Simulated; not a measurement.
Reaction (formal hydrolysis of the Sn–Cl bond): `[CH3][SnH]([OH])[Cl]` + H₂O → `[CH3][SnH]([OH])[OH]` + HCl

Computed with an electronic-structure code on PBE0-D4/def2-TZVP structures; ΔE is electronic, products minus reactants. CCSD(T)/CBS adds triple-zeta CCSD(T) − MP2 to the extrapolated MP2 energy (def2 sets, frozen cores). This one scheme is used for every species. Functionals use def2-TZVPP. Elements past krypton have def2 core potentials. For Sn outer-core shells are correlated without core-valence functions, which leaves a few kJ/mol of doubt a bond. Each species was taken in one conformer, which may not be the lowest.

```csv
species,LDA (SPW92) energy (Eh)
`[CH3][SnH]([OH])[Cl]`,-788.20584
H₂O,-75.90194
`[CH3][SnH]([OH])[OH]`,-404.76740
HCl,-459.31375
```

Problem. Work out ΔE.

Solution. ΔE = (-404.76740) + (-459.31375) − (-788.20584) − (-75.90194) = 0.02663 Eh = +0.72 eV. CCSD(T)/CBS gives +0.76 eV.

Largest T1 diagnostic among the species: 0.013.

In def2-TZVPP, CCSD(T) changes the Hartree–Fock value by −0.14 eV (the triples alone add −0.01 eV) and MP2 changes it by −0.11 eV. Leaving LDA and LC-ωPBE aside and taking each functional with its dispersion term where it has one, the values, not all of them listed here, spread over 0.11 eV, from BLYP-D4 to BHLYP-D4. From BLYP to BHLYP (50 % exact exchange), in def2-TZVPP and without D4, ΔE moves by +0.10 eV.

Wall times of runs on species here (2 to 10 atoms): BLYP-D4/def2-TZVPP single point (4 runs), 0.2 to 2.5 s each; BHLYP-D4/def2-TZVPP single point (4 runs), 0.25 to 2.9 s each; PBE0-D4/def2-TZVP relaxation (4 runs), 0.65 s to 1.8 min each; CCSD(T)/def2-TZVPP single point (4 runs), 0.25 s to 2.4 min each. They ran on 2 to 4 threads of Arm Neoverse V1 (where recorded). Some hosts were shared, and the program was a development build.
